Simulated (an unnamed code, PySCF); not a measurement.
This unnamed-code input computes a r2SCAN/def2-TZVPD energy:

Unnamed-code input:
```yaml
crystal:
  periodic: [false, false, false]
  atoms:
    - {symbol: N, position_ang: [-0.00019178, 0.02806202, -0.31964963]}
    - {symbol: O, position_ang: [1.09765687, -0.02347822, 0.13820486]}
    - {symbol: O, position_ang: [-1.09748907, -0.00107604, 0.14148857]}
basis:
  gaussian:
    orbitals: def2-TZVPD
hamiltonian:
  xc: {name: r2SCAN}
magnetization: {spin_polarized: true, initial_magnetization: 1}
output: {forces: true}
```

Write the same calculation for PySCF and say what it gives.


```python
from pyscf import gto, scf, dft

mol = gto.M(
    atom='''
    N    -0.00019178    0.02806202   -0.31964963
    O     1.09765687   -0.02347822    0.13820486
    O    -1.09748907   -0.00107604    0.14148857
    ''',
    basis='def2-tzvpd',
    charge=0,
    spin=1,
    verbose=4,
)

mf = dft.UKS(mol, xc='r2scan').density_fit(auxbasis='def2-universal-jkfit')
mf.grids.level = 4
mf.conv_tol = 1e-9
mf.max_cycle = 100
mf.max_memory = 1500
mf.kernel()
if not mf.converged:
    mf = mf.newton()
    mf.kernel(mf.make_rdm1())
for _ in range(2):
    mo, _, stable, _ = mf.stability(return_status=True)
    if stable:
        break
    mf.kernel(mf.make_rdm1(mo, mf.mo_occ))
mf.analyze()
```
It gives -205.07959 Eh, and the unnamed code -205.07954 Eh, a difference of 0.04 mEh, from the treatment of integrals and grids.
